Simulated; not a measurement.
Total energies of AlMe2(k2-BH4) (C₂H₁₀AlB) from the program at PBE-D4/def2-TZVP, gas phase (1 Eh = 27.2114 eV = 2625.5 kJ/mol). The reference geometry is relaxed at r2SCAN-D4/def2-SVP.

| state | geometry | energy (Eh) |
| --- | --- | --- |
| charge 0 singlet | reference | -349.26551 |
| charge 1 doublet | reference | -348.91011 |
| free Al atom (doublet) | – | -242.22759 |
| free C atom (triplet) | – | -37.79597 |
| free H atom (doublet) | – | -0.49962 |
| free B atom (doublet) | – | -24.61008 |

(1) Work out the vertical ionisation energy to the doublet.

(2) What is the binding energy per atom against free atoms?

(1) E(charge 1 doublet) − E(charge 0 singlet) = -348.91011 − (-349.26551) = 0.35540 Eh = 9.67 eV. For comparison, −ε of the highest occupied level is 6.80 eV at this level, 2.87 eV less.

(2) Atoms: 1 × (-242.22759) + 2 × (-37.79597) + 10 × (-0.49962) + 1 × (-24.61008) = -347.42581 Eh. Binding: -347.42581 − (-349.26551) = 1.83970 Eh = 50.06 eV, or 3.58 eV for each of 14 atoms (no zero-point energy, no counterpoise term).

Time and hardware: of two timed runs behind this (PBE-D4/def2-TZVP single point; inputs of 14 atoms), the shorter took 1.6 s of wall time and the longer 2.4 s, on 4 threads of Arm Neoverse V2. The hosts were shared, and the program was a development build.
